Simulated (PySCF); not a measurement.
# Checking a proposed structure

A compound C$_{5}$H$_{7}$BO$_{2}$ gives the data below (simulated from a calculation) and was assigned the structure `C=CC1=[O+][BH2-]OC=C1`.

13C{1H} NMR (computed): δ 150.9 (CH), 150.6 (CH), 147.9 (C), 140.2 (CH), 48.0 (CH2).

1H NMR (600 MHz, computed): δ 7.04 (dt, J = 5.9, 1.6 Hz, 1H), 7.03 (q, J = 2.3 Hz, 1H), 6.77 (dq, J = 5.9, 2.1 Hz, 1H), 3.86 (br s, 2H), 3.35 (q, J = 1.9 Hz, 2H).

Calculated, not measured (PySCF 2.14): J couplings at B3LYP/pcJ-1 (spin–dipole term only in couplings to heteroatoms), geometry: PBE0-D3(BJ)/def2-SVP, shieldings: GIAO PBE0/pcSseg-1. In vacuum, averaged over atoms made equivalent by symmetry, fast rotation or ring inversion, no relativistic terms, single conformer.

References, each an isolated molecule treated in the same way: 1H, 13C against TMS.

**Question.** Compare with the shifts computed for the proposed structure, pairing carbons in order of shift.

**Answer.** Atom-mapped SMILES (the numbers label the heavy atoms): `[CH2:1]=[CH:2][C:3]1=[O+:4][BH2-:5][O:6][CH:7]=[CH:8]1`. Hydrogens are named by the atom that carries them.

```
atom  computed for proposal  given list  difference
  C7                  185.6       150.9       +34.7
  C3                  182.5       150.6       +31.9
  C1                  143.5       147.9        -4.4
  C2                  139.0       140.2        -1.2
  C8                  101.0        48.0       +53.0
```

The rms difference is 31.8 ppm and the largest +53.0 ppm at C8 (β carbon of an enol-ether or enamine type C=C). The carbon types in order of shift don't match either: CH, C, CH2, CH, CH for the proposal against CH, CH, C, CH, CH2 in the data. The proposal doesn't fit.

**Question.** Which isomer fits?

**Answer.** `InChI=1S/C5H7BO2/c7-6(8)5-3-1-2-4-5/h1-3,7-8H,4H2`.

1. δC 150.9, 150.6, 140.2: alkene CH; an sp2 carbon of a C=C bond.
2. δC 147.9: fully substituted alkene carbon; as expected for a trigonal carbon in a double bond.
3. δC 48.0: allylic sp3 CH2; saturated and bonded to C and H only.
4. δH 7.04, 7.03, 6.77: hydrogen on an alkene CH; attached to an sp2 carbon and in the plane of the double bond.
5. The protons at 6.77 and 7.04 share a coupling of 5.9 Hz (vicinal, cis across C=C).

The shifts were computed for this structure.

Exchangeable OH/NH protons stand at their gas-phase positions; hydrogen bonding in a real sample shifts them, mostly to higher δ. A carbon bonded to boron is broadened by the quadrupolar boron nucleus and is often missing from a measured spectrum. Multiplet labels drop couplings under 1 Hz and merge nearly equal ones. Unscaled 3J(H,H) at this level run about 10 % above measured values. Shifts are as computed. Against solution values, carbons near 30 ppm lie about +2 ppm off and those near 130 ppm about +5 ppm. Of 1211 compounds with measured shifts, 218 miss one by over three times the rms of a fit or turn the order of signals round; such compounds aren't used in these exercises.

Wall-clock times with 15 atoms in the input: PBE0/pcSseg-1 NMR shielding (2 runs), 22 to 40 s each; B3LYP/pcJ-1 indirect spin-spin coupling, 2.1 min. They ran on one thread of Arm Neoverse N1 or Arm Neoverse V1. Each time covers all that its run computed. The hosts were shared, so the times are rough.
